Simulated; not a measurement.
Reactions of `CN(BF)CF`.

Gas-phase electronic energies from the program, PBE0-D4/def2-TZVP geometries. CCSD(T)/CBS is the MP2 limit (def2-TZVPP, def2-QZVPP) plus CCSD(T) − MP2 in def2-TZVPP, frozen cores. This one scheme is used for every species, atoms too. DFT in def2-TZVPP. B3LYP here is the variant with VWN-RPA as its local correlation; programs differ in this. No spin–orbit coupling; open shells (•) take unrestricted orbitals. Spin–orbit coupling would lower the free atoms: a little for F. For Se outer-core shells are correlated without core-valence functions, so the limit isn't a true one: a few kJ/mol of doubt a bond, and 10 to 20 or more in all where bonds break to atoms. Scalar relativity is left out up to krypton. Each species was taken in one conformer, which may not be the lowest. Close contacts that the SMILES don't draw, and that count in the energies: F···Al 2.04 Å in `[OH][AlH][S]BF`.

```tsv
reaction	CCSD(T)/CBS(def2) (eV)
`CN(BF)CF` + `O[SiH2][SiH3]` → `FBO[SiH2][SiH3]` + `CNCF`	-0.25
`CN(BF)CF` → `CN(C)B(F)F`	?
`CN(BF)CF` + `N#CBF` → `FBBF` + `CN(C#N)CF`	2.68
`CN(BF)CF` + `CC[SeH]` → `CC[Se]BF` + `CNCF`	?
`CN(BF)CF` + `C#C[SeH]` → `C#C[Se]BF` + `CNCF`	0.60
`CN(BF)CF` + `[OH][AlH][SH]` → `[OH][AlH][S]BF` + `CNCF`	0.38
`CN(BF)CF` → `[CH2]N(C)BF`• + F•	?
`CN(BF)CF` → `CNBF` + `[CH]F`	3.83
`CN(BF)CF` + `CC(O)F` → `CC(F)OCF` + `CNBF`	0.10
`CN(BF)CF` + H₂ → `CN(C)BF` + H–F	-0.89
```

(1) Fill in the missing values. (An estimate is asked.)

Largest T1 diagnostic: 0.018, for `[CH]F`.

## Answers

(1) Computed: `CN(BF)CF` → `CN(C)B(F)F`: -2.04 eV; `CN(BF)CF` + `CC[SeH]` → `CC[Se]BF` + `CNCF`: +0.52 eV; `CN(BF)CF` → `[CH2]N(C)BF`• + F•: +4.96 eV.

Wall-clock times of runs on species here (2 to 12 atoms): PBE0-D4/def2-TZVPP single point (22 runs), 0.05 to 10 s each; MP2/def2-QZVPP single point (17 runs), 7 to 53 s each; PBE0-D4/def2-TZVP relaxation (22 runs), 0.15 to 64 s each; PBE0-D4/def2-TZVP vibrational analysis (20 runs), 0.15 s to 3.9 min each. They ran on 2 to 4 threads of various AMD EPYC, Arm Neoverse and Intel Xeon processors (where recorded). Some hosts were shared, so the times are rough. The program was a development build.
